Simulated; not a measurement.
C₈H₁₄S₃Zr⁺, that is ZrCp(SMe)3 with one electron fewer. Total charge 1; doublet. Geometry PBE-D4/def2-SVP; atoms count from 1.

| atom | x (Å) | y (Å) | z (Å) |
| --- | --- | --- | --- |
| Zr1 | -0.0368 | 0.1819 | -0.1222 |
| C2 | 0.0999 | -2.1792 | -0.8928 |
| C3 | -1.1227 | -2.0501 | -0.1605 |
| C4 | -0.7923 | -1.7732 | 1.2008 |
| C5 | 0.6314 | -1.7215 | 1.3100 |
| C6 | 1.1819 | -1.9794 | 0.0144 |
| H7 | 0.1845 | -2.4061 | -1.9638 |
| H8 | -2.1353 | -2.1717 | -0.5673 |
| H9 | -1.5120 | -1.6362 | 2.0191 |
| H10 | 1.2058 | -1.5537 | 2.2302 |
| H11 | 2.2508 | -2.0212 | -0.2335 |
| S12 | -2.3594 | 1.1053 | -0.1089 |
| C13 | -2.1832 | 2.6988 | -0.9906 |
| H14 | -2.5040 | 3.5067 | -0.3043 |
| H15 | -2.8766 | 2.6677 | -1.8555 |
| H16 | -1.1543 | 2.8893 | -1.3532 |
| S17 | 1.2727 | 0.9486 | -1.9658 |
| C18 | 2.4039 | -0.0526 | -2.9888 |
| H19 | 3.4213 | 0.0123 | -2.5562 |
| H20 | 2.4112 | 0.3821 | -4.0067 |
| H21 | 2.0674 | -1.1056 | -3.0312 |
| S22 | 0.3822 | 1.7829 | 1.7474 |
| C23 | -0.1414 | 1.1990 | 3.3915 |
| H24 | -0.3920 | 2.0862 | 4.0025 |
| H25 | 0.7111 | 0.6664 | 3.8605 |
| H26 | -1.0140 | 0.5233 | 3.3248 |

In the def2 sets Zr takes a core potential; there is no spin–orbit coupling. Single mean-field runs in def2-TZVP are fitted with def2-universal-jkfit. No other spin state of charge 1 was run.

Problem. Estimate the Mulliken populations from the PBE0/def2-TZVP orbitals of the program.

Solution. 
```
atom  charge (e)  spin (α − β)  d electrons
 Zr1        0.65         -0.17         2.28
  C2       -0.18          0.01            –
  C3       -0.13          0.01            –
  C4       -0.15         -0.01            –
  C5       -0.13          0.01            –
  C6       -0.13          0.00            –
  H7        0.18          0.00            –
  H8        0.19          0.00            –
  H9        0.18          0.00            –
 H10        0.18          0.00            –
 H11        0.18          0.00            –
 S12       -0.08          0.55            –
 C13       -0.34         -0.01            –
 H14        0.19          0.01            –
 H15        0.19          0.01            –
 H16        0.17          0.00            –
 S17       -0.26          0.04            –
 C18       -0.36          0.00            –
 H19        0.18          0.00            –
 H20        0.19          0.00            –
 H21        0.15          0.00            –
 S22       -0.08          0.54            –
 C23       -0.35         -0.02            –
 H24        0.20          0.00            –
 H25        0.18          0.02            –
 H26        0.16          0.01            –
```
Mulliken values and Mayer orders depend strongly on the basis.

Problem. Where does the spin sit?

Solution. Summed by element: Zr -0.17, C -0.01, H 0.06, S 1.13, of 1 unpaired in all. Largest on single atoms: S12 0.55, S22 0.54, Zr1 -0.17.

Problem. And the Mayer bond orders between bonded heavy atoms (over 0.3)?

Solution. Zr1–C2 0.35 (2.49 Å); Zr1–C3 0.35 (2.48 Å); Zr1–C4 0.37 (2.48 Å); Zr1–C5 0.36 (2.47 Å); Zr1–C6 0.34 (2.49 Å); Zr1–S12 0.99 (2.50 Å); Zr1–S17 1.32 (2.39 Å); Zr1–S22 1.01 (2.50 Å); C2–C3 1.23 (1.43 Å); C2–C6 1.22 (1.43 Å); C3–C4 1.22 (1.43 Å); C4–C5 1.19 (1.43 Å); C5–C6 1.22 (1.43 Å); S12–C13 0.97 (1.83 Å); S17–C18 0.98 (1.82 Å); S22–C23 0.97 (1.82 Å).
